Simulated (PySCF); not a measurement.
Job file and geometry (Å, from GFN2-xTB) of an NMR shielding run on `F[Si](C)(C)CBr`, C$_{3}$H$_{8}$BrFSi, PySCF 2.14.0, density-fitted response routines, GIAO PBE0/pcSseg-1 NMR shielding, non-relativistic, gas phase; density fitting, a coarse starting grid and PySCF grid level 2 are the driver's defaults:

```
$ OMP_NUM_THREADS=1 python probes_run.py task.json out

{"job": {"kind": "nmr", "xc": "PBE0", "basis": "pcSseg-1"}, "charge": 0, "multiplicity": 1}
C     -0.471456     1.602316     0.768193
Si    -0.213018     0.144648    -0.409533
C     -1.148969    -1.435604     0.043673
F     -0.690165     0.606417    -1.897594
C      1.649844    -0.212037    -0.654783
Br     2.454677    -0.796063     1.027691
H     -0.135974     1.370758     1.774601
H      0.073313     2.481087     0.432576
H     -1.522066     1.871480     0.823870
H     -0.847074    -1.817093     1.014438
H     -0.974222    -2.220328    -0.688045
H     -2.218951    -1.252811     0.078251
H      2.209244     0.666868    -0.965700
H      1.834138    -1.010112    -1.369805
```

**Question.** What does the program print?

**Answer.** 
```
coarse grid: 54360 points
cycle   1  E = -3081.6678798139  dE = -9.462e-01  |g| = 9.263e-01  |ddm| = 3.334e+00
cycle   2  E = -3081.6247689881  dE =  4.311e-02  |g| = 9.260e-01  |ddm| = 1.120e+00
cycle   3  E = -3081.7478391660  dE = -1.231e-01  |g| = 2.194e-01  |ddm| = 7.838e-01
cycle   4  E = -3081.7540131185  dE = -6.174e-03  |g| = 5.520e-02  |ddm| = 1.596e-01
cycle   5  E = -3081.7545744430  dE = -5.613e-04  |g| = 9.095e-03  |ddm| = 4.364e-02
cycle   6  E = -3081.7545943404  dE = -1.990e-05  |g| = 1.626e-03  |ddm| = 9.478e-03
cycle   7  E = -3081.7545948683  dE = -5.279e-07  |g| = 9.694e-04  |ddm| = 2.560e-03
final grid: 113208 points
cycle   8  E = -3081.7546346146  dE =  2.519e-07  |g| = 1.439e-03  |ddm| = 2.503e-03
cycle   9  E = -3081.7546339124  dE =  7.022e-07  |g| = 2.182e-03  |ddm| = 3.123e-03
cycle  10  E = -3081.7546351539  dE = -1.241e-06  |g| = 6.791e-05  |ddm| = 1.895e-03
cycle  11  E = -3081.7546351548  dE = -8.904e-10  |g| = 8.880e-06  |ddm| = 6.108e-05
converged SCF energy = -3081.7546351548

GIAO shielding tensors (ppm)
atom      isotropic    diamagn.    paramagn.     s11        s22        s33       span
  0 C      188.986     255.731     -66.745    183.528    185.378    198.051     14.524
  1 Si     318.419     877.587    -559.167    276.402    337.170    341.686     65.284
  2 C      188.977     255.743     -66.766    183.523    185.376    198.031     14.508
  3 F      353.325     469.547    -116.222    340.364    355.291    364.321     23.958
  4 C      160.917     254.045     -93.128    141.825    153.565    187.362     45.537
  5 Br    2534.712    3123.251    -588.539   2214.538   2327.676   3061.922    847.384
  6 H       31.196      31.239      -0.043     26.047     30.636     36.906     10.859
  7 H       31.389      30.391       0.999     26.863     28.718     38.587     11.724
  8 H       31.418      30.293       1.126     26.756     28.522     38.976     12.221
  9 H       31.193      31.238      -0.046     26.042     30.639     36.897     10.855
 10 H       31.386      30.386       1.000     26.860     28.718     38.580     11.720
 11 H       31.416      30.289       1.127     26.753     28.521     38.974     12.221
 12 H       28.998      30.448      -1.450     22.525     27.543     36.927     14.403
 13 H       29.002      30.442      -1.440     22.533     27.549     36.925     14.392
```

Relativistic effects, spin–orbit coupling among them, are left out; they matter for Br and for the light atoms bonded to it.

Size and cost of the density-fitted run: 173 basis functions, 35 s wall time on 1 thread of an Arm Neoverse V1, shared host; peak memory 0.73 GiB.
